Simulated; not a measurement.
A set of 12 reactions (substitution), with CCSD(T)/CBS values in kJ/mol:

```json
{"reaction": "`BNC=C` + `C[SiH2][TeH]` → `C=C[Te][SiH2]C` + `BN`", "ΔE": "-7.4"}
{"reaction": "`B[N]([GeH3])CF` + `O=CCO` → `O=CCOCF` + `B[NH][GeH3]`", "ΔE": "12.0"}
{"reaction": "`CCCOC(=O)OC` + `[NH2][AlH][NH2]` → `C[NH][AlH][NH2]` + `CCOC(=O)OC`", "ΔE": "45.1"}
{"reaction": "`CCCC#CCCCC` + `[SiH3][AsH2]` → `CC[AsH][SiH3]` + `CCC#CCCC`", "ΔE": "-3.5"}
{"reaction": "`COCCF` + `CBN` → `CBNCF` + `COC`", "ΔE": "13.6"}
{"reaction": "`[CH3][AlH][O]CS` + `[NH2][Al]([OH])[OH]` → `C[NH][Al]([OH])[OH]` + `[AlH2][O]CS`", "ΔE": "91.2"}
{"reaction": "`C[O][Ge]([OH])([F])[Cl]` + `C1NCS1` → `CN1CSC1` + `[OH][Ge]([OH])([F])[Cl]`", "ΔE": "-43.1"}
{"reaction": "`CN[Si](F)(Cl)OC` + `O=CCO` → `COCC=O` + `CN[Si](O)(F)Cl`", "ΔE": "1.0"}
{"reaction": "`C[O][In]([OH])[SH]` + `F[SiH2]N[SiH3]` → `CN([SiH3])[SiH2]F` + `[OH][In]([OH])[SH]`", "ΔE": "-22.4"}
{"reaction": "`C#CO[SiH2]F` + `[CH3][AlH][OH]` → `C#C[O][AlH][CH3]` + `O[SiH2]F`", "ΔE": "-25.5"}
{"reaction": "`N=[C](N)[GeH3]` + H₂Te → `N=C(N)[TeH]` + GeH₄", "ΔE": "-3.7"}
{"reaction": "`CCCC#CCCCC` + `[OH][SnH3]` → `CC[O][SnH3]` + `CC#CCCCC`", "ΔE": "44.8"}
```

Computed with an electronic-structure code on PBE0-D4/def2-TZVP structures; ΔE is electronic, products minus reactants. CCSD(T)/CBS adds triple-zeta CCSD(T) − MP2 to the extrapolated MP2 energy (def2 sets, frozen cores). This one scheme is used for every species. Functionals use def2-TZVPP. B3LYP here is the variant with VWN-RPA as its local correlation; programs differ in this. def2 core potentials past Kr. For As, Ge, In, Sn, Te outer-core shells are correlated without core-valence functions, which leaves a few kJ/mol of doubt a bond. Scalar relativity is left out up to krypton. One conformer a species, not always the lowest. Close contacts that the SMILES don't draw, and that count in the energies: S···Al 2.56 Å in `[CH3][AlH][O]CS`; S···Al 2.54 Å in `[AlH2][O]CS`.

**Question.** Give the mean, mean absolute and largest difference (level minus CCSD(T)/CBS, kJ/mol) for: PBE0-D4, B3LYP-D4, ωB97X-V, ωB97M-V, B2PLYP, PBE, PBE0, B3LYP, SCS-MP2/def2-TZVPP, CCSD/def2-TZVPP, HF/def2-QZVPP, MP2/def2-QZVPP, MP2/CBS(def2), CCSD/CBS(def2). (Best estimate.)

**Answer.** Computed: 
```csv
level,mean,mean absolute,largest
PBE0-D4,-0.2,2.9,11.8
B3LYP-D4,-1.2,4.4,9.0
ωB97X-V,0.3,4.1,10.6
ωB97M-V,0.8,2.3,8.1
B2PLYP,-0.9,3.3,8.2
PBE,-1.2,4.6,13.3
PBE0,-0.1,3.5,15.3
B3LYP,-0.7,5.8,15.2
SCS-MP2/def2-TZVPP,-1.4,1.7,-5.1
CCSD/def2-TZVPP,0.5,2.7,7.8
HF/def2-QZVPP,0.6,9.6,20.7
MP2/def2-QZVPP,-1.0,3.3,-6.1
MP2/CBS(def2),-1.0,3.8,-7.1
CCSD/CBS(def2),0.6,1.3,4.0
```

The largest T1 diagnostic in the set is 0.016, for `[OH][In]([OH])[SH]` (customary mark 0.02).

CCSD(T)/CBS is a level of theory with its own doubt, and the functionals carry their triple-zeta basis error, so these figures describe this set and don't rank the functionals.

Wall-clock times of runs on species here (3 to 25 atoms): PBE0-D4/def2-TZVPP single point (46 runs), 0.25 to 11 s each on 2 to 4 threads, plus one NVIDIA H100 GPU for 7 of the runs; B97M-V/def2-TZVPP single point (33 runs), 0.9 to 23 s each on 2 to 4 threads, plus one NVIDIA H100 GPU for 5 of the runs; CCSD(T)/def2-QZVPP single point (6 runs), 3 s to 8.8 min each on 2 to 4 threads, plus one NVIDIA H100 GPU for one of the runs; PBE0-D4/def2-TZVP vibrational analysis (29 runs), 1.5 s to 4.3 min each on 2 to 4 threads, plus one NVIDIA H100 GPU for 2 of the runs. They ran on various AMD EPYC, Arm Neoverse and Intel Xeon processors (where recorded). Some hosts and some GPUs were shared, so the times are rough. The program was a development build.
